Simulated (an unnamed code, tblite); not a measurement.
Cost and result up the ladder for MgMeEt (C3H8Mg) (12 atoms). Charge 0, multiplicity 1. Geometry: PBE-D4/def2-SVP.

```xyz
12

Mg   -0.511   -0.657   -0.332
C    -1.097   -2.682   -0.236
H    -1.548   -2.941    0.747
H    -0.239   -3.374   -0.387
H    -1.852   -2.934   -1.012
C     0.095    1.383   -0.407
C     1.155    1.810    0.625
H    -0.815    2.018   -0.297
H     0.464    1.598   -1.437
H     1.436    2.885    0.543
H     0.811    1.659    1.672
H     2.101    1.234    0.522
```

The unnamed code on 4 threads of Intel Xeon on a shared host; xTB runs through tblite. Times are rough, summed over both states, and most runs start from the orbitals of an earlier one. PBE0-D4/def2-TZVP serves as the yardstick here, not as an exact answer. The other state is a triplet.

The xTB rows come from tblite.

xTB has no spin-polarisation term.

```json
{"level": "GFN2-xTB", "functions": "29"}
{"level": "GFN1-xTB", "functions": "32"}
{"level": "PBE-D4/def2-TZVP", "functions": "173", "wall time": "7.7 s"}
{"level": "r2SCAN-D4/def2-TZVP", "functions": "173", "wall time": "12 s"}
{"level": "PBE0-D4/def2-TZVP", "functions": "173", "wall time": "12 s"}
```

Q: Estimate what each level gives for the vertical triplet (eV).

A: 
| level | vertical triplet (eV) | difference from PBE0-D4/def2-TZVP (eV) |
| --- | --- | --- |
| GFN2-xTB | 2.31 | -1.46 |
| GFN1-xTB | 3.46 | -0.31 |
| PBE-D4/def2-TZVP | 3.51 | -0.26 |
| r2SCAN-D4/def2-TZVP | 3.60 | -0.16 |
| PBE0-D4/def2-TZVP | 3.77 | 0.00 |
